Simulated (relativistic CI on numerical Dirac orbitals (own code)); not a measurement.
## Md75+: computed level list

Computed by Dirac-Coulomb-Breit CI, separate exchange-only KLI orbitals for each configuration, model QED (radiative potential, 1s self-energy scaled to tabulated hydrogen-like ionisation energies), unscaled Slater integrals (own radial code, finite nucleus).

Configuration list (outside the closed core [Ne]): 3s2 3p6 3d8, 3s2 3p5 3d9, 3s2 3p4 3d10, 3s 3p6 3d9, 3p6 3d10, 3s 3p5 3d10, 3s2 3p6 3d7 4s, 3s2 3p6 3d7 4p, 3s2 3p4 3d9 4s, 3s2 3p6 3d7 4d, 3s2 3p5 3d8 4s, 3s2 3p6 3d7 4f, 3s2 3p4 3d9 4p, 3s2 3p4 3d9 4d, 3s2 3p6 3d6 4s2, 3s2 3p5 3d8 4p. Levels of other configurations are missing.

The lowest level is 3s2 3p6 3d8 3F_4, with 83 % of that term; Hund's rules for 3s2 3p6 3d8 give 3F with J = 4, in agreement.

```
No.  Configuration  Term  J   E (Ry)    %  Next component (%)
  1    3s2 3p6 3d8    3F  4    0.000   83               17 1G
  2    3s2 3p6 3d8    1D  2    1.040   48               44 3P
  3    3s2 3p6 3d8    1S  0    3.408   56               44 3P
  4    3s2 3p6 3d8    3F  3   21.586  100                    
  5    3s2 3p6 3d8    3P  2   22.669   51               27 3F
  6    3s2 3p6 3d8    1G  4   23.096   83               17 3F
  7    3s2 3p6 3d8    3P  1   23.333  100                    
  8    3s2 3p6 3d8    3F  2   43.959   65               30 1D
  9    3s2 3p6 3d8    3P  0   46.708   56               44 1S
 10    3s2 3p5 3d9   3F°  4   62.404  100                    
 11    3s2 3p5 3d9   1D°  2   63.533   49              40 3P°
 12    3s2 3p5 3d9   3D°  3   65.300   74              22 1F°
 13    3s2 3p5 3d9   1P°  1   66.550   58              33 3P°
 14    3s2 3p5 3d9   3D°  2   85.626   54              18 3F°
 15    3s2 3p5 3d9   3P°  0   86.576  100                    
 16    3s2 3p5 3d9   3F°  3   86.628   54              42 1F°
 17    3s2 3p5 3d9   3P°  1   86.646   51              42 3D°
 18   3s2 3p4 3d10    3P  2  128.464   67               33 1D
 19   3s2 3p4 3d10    1S  0  130.809   66               34 3P
 20    3s2 3p5 3d9   3P°  2  177.688   48              36 3D°
 21    3s2 3p5 3d9   3F°  3  178.329   42              36 1F°
 22    3s2 3p5 3d9   3F°  2  197.479   74              20 1D°
 23    3s2 3p5 3d9   3D°  1  201.301   49              34 1P°
 24     3s 3p6 3d9    3D  3  206.575  100                    
 25     3s 3p6 3d9    1D  2  207.944   55               45 3D
 26     3s 3p6 3d9    3D  1  228.549  100                    
 27     3s 3p6 3d9    3D  2  229.103   54               42 1D
 28   3s2 3p4 3d10    3P  1  241.440  100                    
 29   3s2 3p4 3d10    1D  2  242.985   65               31 3P
 30     3d7(4F) 4s    5F  5  251.059   52               40 3G
 31     3d7(4F) 4s    3F  4  251.476   42               22 1G
 32     3d7(2P) 4s    3P  2  252.726   51               18 3D
 33     3d7(2P) 4s    1P  1  252.892   32               31 3P
 34     3d7(2D) 4s    3D  3  253.585   53               21 5P
 35     3d7(2D) 4s    1D  2  253.836   32               22 3D
 36     3d7(2G) 4p   3F°  4  263.306   34              27 5D°
 37     3d7(4F) 4p   3G°  5  263.479   36              17 3H°
 38     3d7(2P) 4p   3P°  1  264.900   30              22 3D°
 39     3d7(2P) 4p   3D°  2  264.968   29              23 3F°
 40     3d7(2D) 4p   3P°  2  265.782   29              27 3D°
 41     3d7(2D) 4p   3F°  3  265.885   27              23 3D°
 42    3s 3p5 3d10   3P°  2  269.125  100                    
 43     3d7(4F) 4s    5F  4  272.859   72               11 1G
 44     3d7(4F) 4s    3F  3  273.134   46               33 5F
 45    3s 3p5 3d10   1P°  1  273.136   64              36 3P°
```

Energies count from the lowest computed level; ° marks odd parity. Percentages are summed over parent terms; the parents shown are those of the largest component, closed shells are left out there.

The mean weight of the leading LS term, summed over parents, in these 45 levels is 61 %, and that of the leading jj configuration (from the same eigenvectors) 100 %, so jj coupling describes them better and the LS labels are nominal.

At this charge energies of transitions that change n are usually good to better than 1 %, and those within a shell (Δn = 0) to a few per cent.

LS names give the leading component of a level, which can be under half, so a name can repeat, a term be missing and a line seem to break the LS rules.

Timing: the run behind this took 0.73 s (wall time) on one thread (processor not recorded).
